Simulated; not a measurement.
Results of a calculation; reference values are marked as such.
All-electron atom: Rn73+ in [Ne] 3s2 3p1 (the NIST ground configuration).

Code: a radial shooting solver on a logarithmic mesh with Libxc functionals. Model: scalar-relativistic Kohn-Sham, r2SCAN, spin-polarised, spherical densities, finite nucleus; open shells are filled with parallel spins first (spin-orbit coupling, left out, can overturn this in heavy ions); meta-GGA in the generalised Kohn-Sham scheme; Fermi nuclear charge, rms radius 5.6915 fm.

Energy parts (eV):
part                       energy
total                  -451311.31
kinetic                 539551.73
electron-nucleus      -1019546.33
Hartree                  33648.77
exchange-correlation     -4965.47

Orbitals (lengths in bohr, moments of r in powers of bohr; r(90%) holds 90 % of the orbital's charge):
orbital  occ.  eigenvalue (eV)       <r^4>  r(90%)  <1/r>      <r^2>
1s up       1        -105464.6   2.777e-07  0.0277  109.3  0.0003149
1s down     1        -105457.0   2.777e-07  0.0277  109.3  0.0003149
2s up       1        -24469.43  0.00003700  0.0971  26.05   0.004630
2s down     1        -24465.95  0.00003695  0.0971  26.05   0.004628
2p up       3        -21773.67  0.00003107  0.0930  22.46   0.003978
2p down     3        -21767.20  0.00003104  0.0930  22.46   0.003977
3s up       1        -9960.385   0.0009966   0.220  10.45    0.02608
3s down     1        -9934.489   0.0009989   0.220  10.44    0.02611
3p up       1        -9172.036    0.001041   0.223  9.430    0.02624
3p down     0        -9147.048    0.001043   0.223  9.427    0.02626

The highest occupied level is 3p up at -9172.0 eV. Spin moment in Bohr magnetons: 1. The spin density at the nucleus is -34.0 e/bohr^3 (1s -175.4, 2s 61.9, 3s 79.5). The density falls to 0.001 e/bohr^3 at r = 0.46 bohr. Summed over all electrons, <r^2> = 0.1122 bohr^2, which gives a Langevin (diamagnetic) susceptibility term of -0.0888 x 10^-6 cm^3/mol. For comparison, the ionisation energy in NIST's Atomic Spectra Database is 9780 eV (theoretical). In exact Kohn-Sham theory the highest level is minus the ionisation energy, but local and semilocal functionals leave it too shallow, through self-interaction and a potential that decays too fast; potentials with the right tail come closer.

Run time: the run behind this took 0.08 s on one thread (processor not recorded).
